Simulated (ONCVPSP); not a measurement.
# americium (Am) ONCV: all-electron and pseudo phase curves

```
Element                 : Am (Z = 95)
Generator               : ONCVPSP 4.0.1
Type                    : optimised norm-conserving Vanderbilt (ONCV)
Functional              : Wu-Cohen
Relativity              : scalar-relativistic
Frozen core             : [Xe] 4f14 5d10
Valence charge          : 17
Reference configuration : 5f7 6s2 6p6 7s2
Partial waves           : 6s+7s: rc 2.50 bohr, ncon 5, nbas 8, qcut 5.8 1/bohr, 3 projectors, debl 2.2 Ha; 6p: rc 2.30 bohr, ncon 4, nbas 7, qcut 4.8 1/bohr, 2 projectors, debl 3.3 Ha; d scattering state at 0.17 Ha: rc 2.25 bohr, ncon 3, nbas 6, qcut 3.6 1/bohr, 2 projectors, debl 3.8 Ha; 5f: rc 1.20 bohr, ncon 4, nbas 8, qcut 8.4 1/bohr, 1 projector
Local potential         : polynomial inside 1.05 bohr (lpopt 5, dvloc0 1 Ha)
Core correction         : Teter function, fcfact 2, rcfact 1.1
```

In the d channel the program set the typed energies aside and used 0.050, 3.850 Ha.

The phase is arctan(r·R′/R) of the radial function R(r), unwrapped; energies in Ha, scanned from -3 to 5 Ha. A pole is an energy at which the radial function vanishes at the test radius. The pseudo phase is shifted by a multiple of π to meet the all-electron one at the reference energy, and phase errors are pseudo minus all-electron; the curves can meet again beyond the range given. Levels narrower than the energy grid can be missing from the lists of poles. Where the grid stepped over a known ghost or core level, its pole and its step of π were put in at the level’s energy.

| channel | radius (bohr) | reference energy (Ha) | poles, all-electron | poles, pseudo | unbroken range about the reference energy with phases within 0.05 rad | phase error 1 Ha above the reference energy (rad) |
| --- | --- | --- | --- | --- | --- | --- |
| s | 2.54 | -0.14 | -1.78, 2.38 | -1.78, 2.38 | the whole range | +0.000 |
| p | 2.34 | -0.84 | -0.34, 4.86 | -1.43, -0.34, 4.82 | above -1.4 | +0.000 |
| d | 2.28 | 0.05 | 1.48 | 1.47, 3.48 | below 3.3 | -0.002 |
| f | 1.22 | -0.09 | 2.81 | 2.92 | the whole range | +0.002 |

Note: ghosts flagged at negative energy: s at -272.0 eV, p at -39.0 eV; GHOST(+) flagged for d at 94.4 eV. A true bound ghost makes a file unfit for plane-wave use.

Phases in the f channel:

| E (Ha) | all-electron | pseudo |
| --- | --- | --- |
| -2.98 | 0.907 | 0.911 |
| -2.76 | 0.848 | 0.852 |
| -2.54 | 0.776 | 0.781 |
| -2.32 | 0.688 | 0.693 |
| -2.10 | 0.578 | 0.583 |
| -1.88 | 0.440 | 0.446 |
| -1.66 | 0.272 | 0.278 |
| -1.44 | 0.073 | 0.078 |
| -1.22 | -0.148 | -0.144 |
| -1.00 | -0.371 | -0.368 |
| -0.78 | -0.577 | -0.576 |
| -0.56 | -0.754 | -0.754 |
| -0.34 | -0.900 | -0.899 |
| -0.12 | -1.017 | -1.017 |
| 0.10 | -1.111 | -1.111 |
| 0.32 | -1.188 | -1.188 |
| 0.54 | -1.252 | -1.251 |
| 0.76 | -1.305 | -1.303 |
| 0.98 | -1.350 | -1.348 |
| 1.20 | -1.388 | -1.386 |
| 1.42 | -1.422 | -1.419 |
| 1.64 | -1.452 | -1.448 |
| 1.86 | -1.479 | -1.474 |
| 2.08 | -1.503 | -1.498 |
| 2.30 | -1.525 | -1.519 |
| 2.52 | -1.546 | -1.539 |
| 2.74 | -1.565 | -1.557 |
| 2.96 | -1.583 | -1.574 |
| 3.18 | -1.600 | -1.590 |
| 3.40 | -1.617 | -1.605 |
| 3.62 | -1.633 | -1.620 |
| 3.84 | -1.650 | -1.635 |
| 4.06 | -1.665 | -1.649 |
| 4.28 | -1.682 | -1.663 |
| 4.50 | -1.698 | -1.676 |
| 4.72 | -1.714 | -1.690 |
| 4.94 | -1.732 | -1.704 |

The phases are scanned on a grid, which can step over a narrow ghost, so a range of agreement may be shorter than given.

The ONCVPSP run behind this took 5.1 s of wall time on one thread (processor not recorded).
